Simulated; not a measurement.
Gas-phase electronic energies from the program, PBE0-D4/def2-TZVP geometries. CCSD(T)/CBS is the MP2 limit (def2-TZVPP, def2-QZVPP) plus CCSD(T) − MP2 in def2-TZVPP, frozen cores. This one scheme is used for every species. DFT in def2-TZVPP. B3LYP here is the variant with VWN-RPA as its local correlation; programs differ in this. For Ga outer-core shells are correlated without core-valence functions, which leaves a few kJ/mol of doubt a bond. Scalar relativity is left out up to krypton. One conformer a species, not always the lowest.

`C[O][Ga]([CH3])[SH]` + CH₃OH → `C[O][Ga]([SH])[O]C` + CH₄  (ligand exchange at a Ga–C bond)

```tsv
level	ΔE (kcal/mol)
PBE0-D4	-12.9
B3LYP-D4	-15.1
PBE0	-12.5
HF/def2-QZVPP	-16.7
```

**Question.** What does CCSD(T)/CBS give? (Estimate.)

**Answer.** Computed: -13.7 kcal/mol. The listed levels differ from it by 0.8, -1.4, 1.2, -3.0 kcal/mol.

Largest T1 diagnostic among the species: 0.014.

In def2-TZVPP, CCSD(T) changes the Hartree–Fock value by +1.5 kcal/mol (the triples alone add −0.1 kcal/mol) and MP2 changes it by +1.2 kcal/mol.

CCSD(T)/CBS has its own doubt, a few kJ/mol and more with outer-core shells, so smaller differences from it don't rank the levels.

Wall-clock times of runs on species here: CCSD(T)/def2-QZVPP single point (3 runs), 4.8 s to 5.4 min each. They ran on 2 threads (processor not recorded), plus one NVIDIA H100 GPU for one of the runs. Some shared GPUs; development build.
